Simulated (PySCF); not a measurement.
Parent: `[cH:1]1[cH:2][cH:3][n:4][cH:5][cH:6]1`, C5H5N.

Computed with B3LYP/def2-SVP geometry optimisation, gas phase (PySCF 2.14.0). One conformer each, not checked by frequencies here.

```
coordinate of the parent    value
                   C1–C2  1.397 Å
                   C2–C3  1.399 Å
                   C3–N4  1.336 Å
                   N4–C5  1.336 Å
                   C5–C6  1.399 Å
                   C1–C6  1.397 Å
                C2–C1–C6   118.5°
                C1–C2–C3   118.4°
                C2–C3–N4   123.5°
                C3–N4–C5   117.7°
                N4–C5–C6   123.5°
                C1–C6–C5   118.4°
```

Task: How does the shared frame change in `[CH3:1][c:2]1[cH:3][cH:4][n:5][cH:6][cH:7]1`, C6H7N? Atoms pair as C1 = C2, C2 = C3, C3 = C4, N4 = N5, C5 = C6, C6 = C7 (parent first).

Result: 
| parent | relative | value in the relative | change |
| --- | --- | --- | --- |
| C1–C2 | C2–C3 | 1.402 Å | +0.005 |
| C2–C3 | C3–C4 | 1.398 Å | -0.001 |
| C3–N4 | C4–N5 | 1.335 Å | -0.001 |
| N4–C5 | N5–C6 | 1.335 Å | -0.001 |
| C5–C6 | C6–C7 | 1.398 Å | -0.001 |
| C1–C6 | C2–C7 | 1.403 Å | +0.006 |
| C2–C1–C6 | C3–C2–C7 | 116.6° | -1.9 |
| C1–C2–C3 | C2–C3–C4 | 119.5° | +1.1 |
| C2–C3–N4 | C3–C4–N5 | 123.7° | +0.2 |
| C3–N4–C5 | C4–N5–C6 | 117.1° | -0.6 |
| N4–C5–C6 | N5–C6–C7 | 123.7° | +0.2 |
| C1–C6–C5 | C2–C7–C6 | 119.5° | +1.1 |

Of the parent's bonds, C1–C2 and C1–C6 change most and about equally (+0.005 to +0.006 Å). Bonds of the relative outside the shared frame: C1–C2 1.507 Å. Point group C2v → Cs.

Task: How does the shared frame change in `[Cl:1][c:2]1[cH:3][cH:4][cH:5][n:6][cH:7]1`, C5H4ClN? Atoms pair as C1 = C3, C2 = C2, C3 = C7, N4 = N6, C5 = C5, C6 = C4 (parent first).

Result: 
```
  parent  relative  value in the relative  change
   C1–C2     C3–C2                1.396 Å  -0.001
   C2–C3     C2–C7                1.402 Å  +0.003
   C3–N4     C7–N6                1.332 Å  -0.004
   N4–C5     N6–C5                1.335 Å  -0.001
   C5–C6     C5–C4                1.399 Å   0.000
   C1–C6     C3–C4                1.396 Å  -0.001
C2–C1–C6  C2–C3–C4                 117.9°    -0.6
C1–C2–C3  C3–C2–C7                 119.3°    +0.9
C2–C3–N4  C2–C7–N6                 122.4°    -1.1
C3–N4–C5  C7–N6–C5                 118.5°    +0.8
N4–C5–C6  N6–C5–C4                 123.1°    -0.4
C1–C6–C5  C3–C4–C5                 118.7°    +0.3
```

Of the parent's bonds, C2–C3 and C3–N4 change most and about equally (-0.004 to +0.003 Å). Bonds of the relative outside the shared frame: Cl1–C2 1.744 Å. Point group C2v → Cs.

Task: How does the shared frame change in `[Cl:1][c:2]1[cH:3][cH:4][n:5][cH:6][cH:7]1`, C5H4ClN? Atoms pair as C1 = C2, C2 = C3, C3 = C4, N4 = N5, C5 = C6, C6 = C7 (parent first).

Result: 
| parent | relative | value in the relative | change |
| --- | --- | --- | --- |
| C1–C2 | C2–C3 | 1.396 Å | -0.001 |
| C2–C3 | C3–C4 | 1.399 Å | 0.000 |
| C3–N4 | C4–N5 | 1.335 Å | -0.001 |
| N4–C5 | N5–C6 | 1.335 Å | -0.001 |
| C5–C6 | C6–C7 | 1.399 Å | 0.000 |
| C1–C6 | C2–C7 | 1.396 Å | -0.001 |
| C2–C1–C6 | C3–C2–C7 | 119.4° | +0.9 |
| C1–C2–C3 | C2–C3–C4 | 117.6° | -0.8 |
| C2–C3–N4 | C3–C4–N5 | 124.0° | +0.5 |
| C3–N4–C5 | C4–N5–C6 | 117.5° | -0.2 |
| N4–C5–C6 | N5–C6–C7 | 123.8° | +0.3 |
| C1–C6–C5 | C2–C7–C6 | 117.7° | -0.7 |

No shared bond changes by more than 0.004 Å. Bonds of the relative outside the shared frame: Cl1–C2 1.743 Å. Point group C2v → C2v.

Run times: 4 timed runs behind this (B3LYP/def2-SVP geometry optimisation; inputs of 11 to 14 atoms) needed 16 to 25 s of wall time each, on one thread of Arm Neoverse V1 or Arm Neoverse V2. The hosts were shared, so the times are rough.
